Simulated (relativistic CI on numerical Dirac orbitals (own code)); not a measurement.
Ac²³⁺: sensitivity of the levels to the model

Base calculation: Dirac-Coulomb-Breit CI, orbitals from a KLI potential per configuration, model QED, unscaled Slater integrals.

Configuration list (outside the closed core [Kr] 4d10): 4f¹⁴5s²5p⁴, 4f¹⁴5s5p⁵, 4f¹⁴5s²5p³5d, 4f¹⁴5p⁶, 4f¹⁴5s5p⁴5d, 4f¹⁴5s²5p³5f, 4f¹³5s²5p⁵, 4f¹⁴5s5p⁴5f, 4f¹⁴5s²5p³5g, 4f¹⁴5p⁵5d, 4f¹⁴5s²5p³6s, 4f¹⁴5s5p³5d², 4f¹⁴5s5p⁴5g, 4f¹⁴5s²5p²5d5f, 4f¹⁴5s²5p³6p, 4f¹³5s²5p⁴5d, 4f¹⁴5p⁵6s, 4f¹⁴5s5p⁴6s, 4f¹⁴5s²5p³6d, 4f¹⁴5s5p³5d6s, 4f¹⁴5s²5p²5f6s, 4f¹⁴5s²5p²5d², 4f¹⁴5s²5p5d³, 4f¹⁴5s5p²5d³, 4f¹⁴5s²5p5d²5f, 4f¹⁴5s5p²5d²5f, 4f¹⁴5p⁴5d², 4f¹⁴5p³5d³, 4f¹⁴5p³5d²5f, 4f¹³5p⁵5d², 4f¹⁴5s²5p²5d6s, 4f¹⁴5s²5p5d²6s, 4f¹⁴5s5p²5d²6s, 4f¹⁴5s²5p5d5f6s, 4f¹⁴5s5p²5d5f6s, 4f¹⁴5p⁵5f, 4f¹³5p⁶5f, 4f¹⁴5s²5p²6s², 4f¹⁴5s²5p5d6s², 4f¹⁴5s5p²5d6s², 4f¹⁴5s²5p5f6s², 4f¹⁴5s5p²5f6s². Double excitations out of closed p, d and f shells are left out; levels of such configurations are missing from the list, as are those of other unlisted configurations, and high levels can miss mixing partners. These lack a partner that the ground configuration has and come out too high: 4f¹³5s²5p⁴5d, 4f¹⁴5s²5p³5g, 4f¹⁴5s5p⁴5g, 4f¹⁴5s²5p³6p, 4f¹⁴5s²5p³6d.

Variants: (1) Breit term removed; (2) one mean potential for all configurations. Shifts of the energy above 4f¹⁴5s²5p⁴ ³P2, in cm⁻¹, for the lowest level and the first level of each name with at least 55 % of one term (blank where a level changes its place among those of its configuration and J or its character, or is not in the variant):

```tsv
Level	Base	Δ(1)	Δ(2)
4f¹⁴5s²5p⁴ ³P2	0	0	0
4f¹⁴5s²5p⁴ ¹S0	43013	0	-12
4f¹⁴5s²5p⁴ ³P1	412403	+4340	-124
4f¹⁴5s²5p⁴ ¹D2	433869	+4417	-118
4f¹⁴5s²5p³5d ³P°0	751952	+1482	-421
4f¹⁴5s²5p⁴ ³P0	864107	+8700	-249
4f¹⁴5s5p⁵ ³P°2	929391	+1635	-180
4f¹⁴5s²5p³5d ³G°5	1242112	+7615	-335
4f¹⁴5s5p⁵ ³P°0	1361098	+6160	-102
4f¹³5s²5p⁵ ³F4	1574983	-6289	+15472
4f¹³5s²5p⁵ ³G5	1585774	-6243	+15406
4f¹³5s²5p⁵ ¹D2	1603392	-6555	+15392
```

At this charge energies of transitions that change n are usually good to better than 1 %, and those within a shell (Δn = 0) to a few per cent.

Ionisation energy from the two ground configurations alone: base 651.379 eV; Breit term removed 651.965 eV. The NIST ASD value (theoretical) is 670 eV. The gap of more than 2 % comes from missing correlation, or from a tabulated value that is itself an estimate.

LS names give the leading component of a level, which can be under half, so a name can repeat, a term be missing and a line seem to break the LS rules.

Time and hardware: 3 timed runs behind this took 12 to 15 s of wall time each, on one thread of AMD EPYC 7B13 (Zen 3). The hosts were shared with other jobs, which can slow a run.
